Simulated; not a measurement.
Reactions of `C[O][Al]([F])[SiH3]`.

Program: an electronic-structure code. Geometries: PBE0-D4/def2-TZVP. ΔE: electronic, gas phase. CBS: MP2 limit from def2 TZ/QZ plus the TZ coupled-cluster correction, frozen cores. This one scheme is used for every species. Functionals use def2-TZVPP. B3LYP here is the variant with VWN-RPA as its local correlation; programs differ in this. Elements past krypton have def2 core potentials. For Br, Ge, In, Sn outer-core shells are correlated without core-valence functions, which leaves a few kJ/mol of doubt a bond. Scalar relativity is left out up to krypton. Each species was taken in one conformer, which may not be the lowest.

```tsv
reaction	CCSD/CBS(def2) (eV)	B3LYP-D4 (eV)	CCSD(T)/CBS(def2) (eV)
`C[O][Al]([F])[SiH3]` → `C[O][AlH][F]` + `[SiH2]`	2.45	2.46	2.50
`C[O][Al]([F])[SiH3]` + `[OH][Sn]([OH])([F])[Cl]` → `C[O][Sn]([OH])([F])[Cl]` + `[OH][Al]([F])[SiH3]`	-0.05	-0.03	-0.06
`C[O][Al]([F])[SiH3]` + `C[O][In]([SH])[O][SiH3]` → `C[O][Al]([CH3])[F]` + `[SiH3][O][In]([SH])[O][SiH3]`	-2.19	-2.07	-2.16
`C[O][Al]([F])[SiH3]` + NH₃ → `C[O][Al]([NH2])[SiH3]` + H–F	1.00	1.01	0.98
`C[O][Al]([F])[SiH3]` + H₂O → `C[O][Al]([OH])[SiH3]` + H–F	0.51	0.50	0.50
`C[O][Al]([F])[SiH3]` + `COB(F)S` → `[F][Al]([F])[SiH3]` + `COB(S)OC`	-0.46	-0.41	-0.48
`C[O][Al]([F])[SiH3]` → `[CH3][AlH][SiH](O)F`	0.15	0.21	0.14
`C[O][Al]([F])[SiH3]` + `[SiH3][NH][GeH3]` → `[SiH3][N]([SiH3])[GeH3]` + `C[O][AlH][F]`	-0.57	-0.54	-0.57
`C[O][Al]([F])[SiH3]` + `C#C[SiH2]CO` → `C#C[SiH2]C[SiH3]` + `C[O][Al]([OH])[F]`	-2.54	-2.39	-2.52
`C[O][Al]([F])[SiH3]` + HBr → `C[O][Al]([F])[Br]` + SiH₄	-1.59	-1.51	-1.57
```

Largest T1 diagnostic: 0.016, for `C[O][In]([SH])[O][SiH3]`.

Wall-clock times of runs on species here (2 to 13 atoms): PBE0-D4/def2-TZVPP single point (26 runs), 0.15 to 12 s each on 2 to 4 threads, plus one NVIDIA H100 GPU for 4 of the runs; PBE0-D4/def2-TZVP vibrational analysis (21 runs), 0.8 s to 4 min each on 2 to 4 threads, plus one NVIDIA H100 GPU for 2 of the runs. They ran on various AMD EPYC and Arm Neoverse processors (where recorded). Some hosts and some GPUs were shared, so the times are rough. The program was a development build.
